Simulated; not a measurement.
The same path of CH9AlN2O (14 atoms, charge 0, multiplicity 1) was run twice with different band settings. Lost on the way: Al1–H2, H5–O6. Made: H2–H5.

All numbers below come from RKS PBE-D4/6-31G* in the program.

Relaxed end points:

```xyz
14
Properties=species:S:1:pos:R:3
Al -0.276 -1.079 -0.221
H 0.558 -2.372 -0.723
N -1.584 -0.182 -1.140
N -0.373 -0.943 1.600
H 2.028 -0.163 -0.263
O 1.215 0.231 -0.647
C 1.011 1.550 -0.058
H -1.581 -0.186 -2.162
H -2.553 -0.291 -0.833
H -1.076 -0.368 2.068
H -0.198 -1.769 2.174
H 1.839 2.214 -0.356
H 0.057 1.896 -0.477
H 0.932 1.462 1.038
```

```xyz
14
Properties=species:S:1:pos:R:3
Al -0.878 -0.195 0.001
H 2.336 -1.538 -1.307
N -2.147 -0.688 -1.151
N -0.917 -0.659 1.728
H 1.813 -1.003 -1.218
O 0.387 0.812 -0.612
C 1.352 1.531 0.130
H -2.196 -0.343 -2.108
H -2.807 -1.450 -1.010
H -1.699 -1.124 2.186
H -0.135 -0.562 2.374
H 2.353 1.068 0.017
H 1.416 2.571 -0.247
H 1.123 1.581 1.216
```

Common settings: movable images 7; climbing image yes; spring 5.0 eV/Å²; optimiser quadratic models (default); start path through a guess of the saddle point; iteration limit 60; end points relaxed.

| run | force threshold |
| --- | --- |
| 1 | 0.03 eV/Å |
| 2 | 0.5 eV/Å |

(1) What does each run give, and how far can it be trusted?

Answers

(1) Run 1: converged after 26 iterations, highest image 0.583 eV above the first end. A vibrational analysis at the climbing image gives one clearly imaginary mode, 1041i cm⁻¹: a first-order saddle point. Another band between the same ends, with other settings, climbed to 0.34 eV only, so this may not be the lowest route.
Run 2: converged after 7 iterations, highest image 0.341 eV above the first end. The threshold of 0.5 eV/Å is loose, so the images may lie well off the minimum-energy path. The order of the stationary point at the top wasn't checked.
The orbitals stay closed-shell, which can raise the energy where a bond breaks towards radicals; this wasn't checked here.

Wall time of the runs: PBE-D4/6-31G* relaxation (2 runs, 14 atoms), 55 to 62 s each; PBE-D4/6-31G* vibrational analysis, 2.1 min; PBE-D4/6-31G* path search (2 runs, 14 atoms), 2.3 to 7.6 min each. They ran on 2 threads of Arm Neoverse V1. Launch command: `dft run input.yaml --threads 2 --pin off --max-ram 3072MiB --backend cpu --events-out ev --progress --plain --runs-dir out`. The times give a sense of scale, and aren't a controlled comparison. The hosts were shared, so the times are rough. The program was a development build.
